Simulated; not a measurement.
A set of 12 reactions (hydrogenolysis), with CCSD(T)/CBS values in kJ/mol:

```tsv
reaction	ΔE
`F[C@H]1O[Si@H]1[GeH3]` + H₂ → `FC1O[SiH2]1` + GeH₄	2.3
`F[SiH2][SiH](F)S` + H₂ → `F[SiH2][SiH2]S` + H–F	111.4
`F[CH2][InH2]` + H₂ → `CF` + `[InH3]`	-54.5
`C[Si](F)(F)[SnH3]` + H₂ → `C[SiH](F)[SnH3]` + H–F	132.3
`CCCCCCl` + H₂ → `CCl` + `CCCC`	-48.2
`CC1(C=O)CO1` + H₂ → `CC1CO1` + `C=O`	-10.3
`C[Se]BF` + H₂ → `B[Se]C` + H–F	96.8
`N[SiH](F)[Si](N)(Cl)Cl` + H₂ → `N[Si@H](Cl)[Si@@H](N)F` + HCl	85.9
`N#CC1=CCC=C1` + H₂ → `C1=CCC=C1` + `C#N`	-17.4
`BO[C](=O)[GeH3]` + H₂ → `O=[CH][GeH3]` + `BO`	-14.0
`NC1N[SiH2]1` + H₂ → `C1N[SiH2]1` + NH₃	-79.5
`N[SiH](F)[SeH]` + H₂ → `F[SiH2][SeH]` + NH₃	47.9
```

Computed with an electronic-structure code on PBE0-D4/def2-TZVP structures; ΔE is electronic, products minus reactants. CCSD(T)/CBS adds triple-zeta CCSD(T) − MP2 to the extrapolated MP2 energy (def2 sets, frozen cores). This one scheme is used for every species. Functionals use def2-TZVPP. B3LYP here is the variant with VWN-RPA as its local correlation; programs differ in this. Elements past krypton have def2 core potentials. For Ge, In, Se, Sn outer-core shells are correlated without core-valence functions, which leaves a few kJ/mol of doubt a bond. Scalar relativity is left out up to krypton. One conformer a species, not always the lowest.

(1) Give the mean, mean absolute and largest difference (level minus CCSD(T)/CBS, kJ/mol) for: r2SCAN-D4, PBE0-D4, ωB97X-V, PBE0, B3LYP, HF/def2-TZVPP, MP2/def2-TZVPP, SCS-MP2/def2-TZVPP, CCSD/def2-TZVPP, HF/def2-QZVPP, MP2/def2-QZVPP, HF/CBS(def2), MP2/CBS(def2), CCSD/CBS(def2). (Estimate.)

The largest T1 diagnostic in the set is 0.015, for `BO[C](=O)[GeH3]` (customary mark 0.02).

CCSD(T)/CBS is a level of theory with its own doubt, and the functionals carry their triple-zeta basis error, so these figures describe this set and don't rank the functionals.

Answers

(1) The calculation gave: 
```tsv
level	mean	mean absolute	largest
r2SCAN-D4	6.9	7.3	14.7
PBE0-D4	0.3	4.1	11.2
ωB97X-V	0.8	3.7	8.4
PBE0	-3.8	5.3	-10.3
B3LYP	-5.1	7.7	-17.4
HF/def2-TZVPP	-15.9	16.6	-34.9
MP2/def2-TZVPP	3.9	4.1	9.3
SCS-MP2/def2-TZVPP	-0.7	2.9	-8.7
CCSD/def2-TZVPP	-5.7	5.8	-10.6
HF/def2-QZVPP	-15.8	16.8	-34.7
MP2/def2-QZVPP	4.8	4.8	8.8
HF/CBS(def2)	-15.7	16.9	-34.8
MP2/CBS(def2)	5.3	5.3	11.3
CCSD/CBS(def2)	-4.2	4.2	-6.5
```

Wall-clock times of runs on species here (2 to 17 atoms): PBE0-D4/def2-TZVPP single point (34 runs), 0.05 to 5.5 s each on 2 to 4 threads, plus one NVIDIA H100 GPU for 3 of the runs; wB97X-V/def2-TZVPP single point (34 runs), 0.15 to 14 s each on 2 to 4 threads, plus one NVIDIA H100 GPU for 3 of the runs; CCSD(T)/def2-TZVPP single point (34 runs), 0.1 s to 5.7 min each on 2 to 4 threads, plus one NVIDIA H100 GPU for 6 of the runs; PBE0-D4/def2-TZVP vibrational analysis (28 runs), 0.15 s to 4.1 min each on 2 to 4 threads. They ran on various AMD EPYC, Arm Neoverse and Intel Xeon processors (where recorded). Some hosts and some GPUs were shared, so the times are rough. The program was a development build.
